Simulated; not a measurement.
`NC[SiH3]` + `C[S][Sn][OH]` → `C[S][Sn][O][SiH3]` + CH₃NH₂  (ligand exchange at the Si–C bond)

Gas-phase electronic energies from the program, PBE0-D4/def2-TZVP geometries. CCSD(T)/CBS is the MP2 limit (def2-TZVPP, def2-QZVPP) plus CCSD(T) − MP2 in def2-TZVPP, frozen cores. Functionals use def2-TZVPP. Elements past krypton have def2 core potentials. For Sn outer-core shells are correlated without core-valence functions, which leaves a few kJ/mol of doubt a bond. Each species was taken in one conformer, which may not be the lowest.

```
  level  ΔE (kcal/mol)
 B2PLYP          -30.1
LC-ωPBE          -27.2
```

(1) What does CCSD(T)/CBS give? (An estimate is asked.)

Largest T1 diagnostic among the species: 0.016.

Answers

(1) The program gave: -29.4 kcal/mol. The listed levels differ from it by -0.7, 2.2 kcal/mol.

In def2-TZVPP, CCSD(T) changes the Hartree–Fock value by +4.6 kcal/mol (the triples alone add +0.5 kcal/mol) and MP2 changes it by +3.9 kcal/mol. From PBE to PBE0 (25 % exact exchange), in def2-TZVPP and without D4, ΔE moves by −1.6 kcal/mol.

CCSD(T)/CBS has its own doubt, a few kJ/mol and more with outer-core shells, so smaller differences from it don't rank the levels.

Wall times of runs on species here: PBE0-D4/def2-TZVP vibrational analysis (3 runs), 25 to 93 s each. They ran on 2 to 4 threads of Arm Neoverse V2 or Intel Xeon Platinum 8259CL (where recorded). Some shared hosts; development build.
